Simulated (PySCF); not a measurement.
Level of theory: PBE-D3(BJ)/def2-TZVP // PBE-D3(BJ)/def2-SVP in PySCF 2.14.0. Isolated molecules, 0 K electronic values unless said otherwise. 

Reference species: [Zr(CH3)4] (neutral, multiplicity 1).

```
Quantity                Value
-------------------  --------
LUMO                 -1.77 eV
HOMO–LUMO gap         4.33 eV
coordination number         4
```

Changed species: [Zr(CH3)3(H)] (1 of 4 CH3 replaced by H; the reference has 0 of 4 CH3 replaced by H).

Problem. What does the change do to the LUMO, HOMO–LUMO gap and coordination number?

Solution. the LUMO falls by 0.33 eV, to -2.10 eV; the HOMO–LUMO gap falls by 0.13 eV, to 4.20 eV; the coordination number stays essentially unchanged.
